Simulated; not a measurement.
Reactions of C₂H₁₀OSi₂ (`C[Si](C)(O)[SiH3]`).

Gas-phase electronic energies from the program, PBE0-D4/def2-TZVP geometries. CBS: MP2 limit from def2 TZ/QZ plus the TZ coupled-cluster correction, frozen cores. This one scheme is used for every species. Functionals use def2-TZVPP. Elements past krypton have def2 core potentials. For Cd, Ga, Ge outer-core shells are correlated without core-valence functions, which leaves a few kJ/mol of doubt a bond. Scalar relativity is left out up to krypton. Each species was taken in one conformer, which may not be the lowest.

```tsv
reaction	ωB97X-V (kJ/mol)	PBE-D4 (kJ/mol)
`C[Si](C)(O)[SiH3]` + `NC(N)=O` → `C[Si](N)(O)[SiH3]` + `CC(N)=O`	-32	-27
`C[Si](C)(O)[SiH3]` + `O[SiH](Cl)CCl` → `C[Si](C)(O)Cl` + `O[SiH]([SiH3])CCl`	-13	-11
`C[Si](C)(O)[SiH3]` + `O[SiH2][GeH2][F]` → `C[Si](O)(O)[SiH3]` + `C[SiH2][GeH2][F]`	-21	-19
`C[Si](C)(O)[SiH3]` + `[SH][Cd][Cl]` → `C[S][Cd][Cl]` + `C[SiH](O)[SiH3]`	73	71
`C[Si](C)(O)[SiH3]` + `O[CH2][GaH2]` → `CO[CH2][GaH2]` + `C[SiH](O)[SiH3]`	79	84
`C[Si](C)(O)[SiH3]` + `[AlH2][SiH2]P` → `C[Si](C)(O)P` + `[AlH2][SiH2][SiH3]`	-16	-15
`C[Si](C)(O)[SiH3]` + `C#CN` → `C[Si](C)(N)O` + `C#C[SiH3]`	-157	-131
`C[Si](C)(O)[SiH3]` + `CCBS` → `C[Si](O)([SiH3])S` + `CBCC`	17	21
`C[Si](C)(O)[SiH3]` + `CS[SiH](N)Cl` → `CS[SiH](N)[SiH3]` + `C[Si](C)(O)Cl`	-18	-17
`C[Si](C)(O)[SiH3]` + `[CH3][Ga]([OH])[OH]` → `C[SiH](O)[SiH3]` + `C[CH2][Ga]([OH])[OH]`	62	65
```

Problem. Give the CCSD(T)/CBS values in the same order. (An estimate is asked.)

Solution. The program gave: -39, -12, -22, 74, 85, -17, -174, 19, -18, 63 kJ/mol.

Largest T1 diagnostic: 0.014, for `CC(N)=O`.

Wall-clock times of runs on species here (4 to 15 atoms): PBE-D4/def2-TZVPP single point (28 runs), 0.6 to 9.5 s each on 2 to 4 threads, plus one NVIDIA H100 GPU for 5 of the runs; PBE0-D4/def2-TZVP vibrational analysis (19 runs), 15 s to 4.3 min each on 2 to 4 threads. They ran on various AMD EPYC, Arm Neoverse and Intel Xeon processors (where recorded). Some hosts and some GPUs were shared, so the times are rough. The program was a development build.
